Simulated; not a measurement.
Computed with an electronic-structure code on PBE0-D4/def2-TZVP structures; ΔE is electronic, products minus reactants. CBS: MP2 limit from def2 TZ/QZ plus the TZ coupled-cluster correction, frozen cores. DFT in def2-TZVPP. B3LYP here is the variant with VWN-RPA as its local correlation; programs differ in this. Each species was taken in one conformer, which may not be the lowest.

`CCN[SiH3]` + `C#C[SiH2]S` → `C#C[SiH2]S[SiH3]` + `CCN`  (ligand exchange at the Si–N bond)

| level | ΔE (kJ/mol) |
| --- | --- |
| B2PLYP | -14.9 |
| PBE | -24.5 |
| B3LYP | -12.2 |
| MP2/def2-TZVPP | -20.9 |
| CCSD(T)/def2-TZVPP | -17.8 |
| HF/def2-QZVPP | -6.1 |
| MP2/def2-QZVPP | -22.2 |
| MP2/CBS(def2) | -23.7 |

(1) What does CCSD(T)/CBS give? (Estimate.)

Largest T1 diagnostic among the species: 0.012.

## Answers

(1) Computed: -20.7 kJ/mol. The listed levels differ from it by 5.8, -3.8, 8.5, -0.2, 2.9, 14.6, -1.5, -3.0 kJ/mol.

In def2-TZVPP, CCSD(T) changes the Hartree–Fock value by −10.9 kJ/mol (the triples alone add −2.9 kJ/mol) and MP2 changes it by −14.0 kJ/mol. The D4 term adds −5.5 kJ/mol with B3LYP and −3.0 kJ/mol with PBE0; it sums over pairs of atoms, weighted by their polarisabilities, and B3LYP, whose exchange is more repulsive, gets the larger term.

CCSD(T)/CBS has its own doubt, a few kJ/mol and more with outer-core shells, so smaller differences from it don't rank the levels.

Wall-clock times of runs on species here (8 to 13 atoms): PBE0-D4/def2-TZVPP single point (4 runs), 1.2 to 10 s each; MP2/def2-QZVPP single point (4 runs), 8.5 to 50 s each; CCSD(T)/def2-TZVPP single point (4 runs), 19 s to 4.1 min each; PBE0-D4/def2-TZVP vibrational analysis (3 runs), 47 s to 5 min each. They ran on 2 to 4 threads of various AMD EPYC and Arm Neoverse processors (where recorded). Some hosts were shared, and the program was a development build.
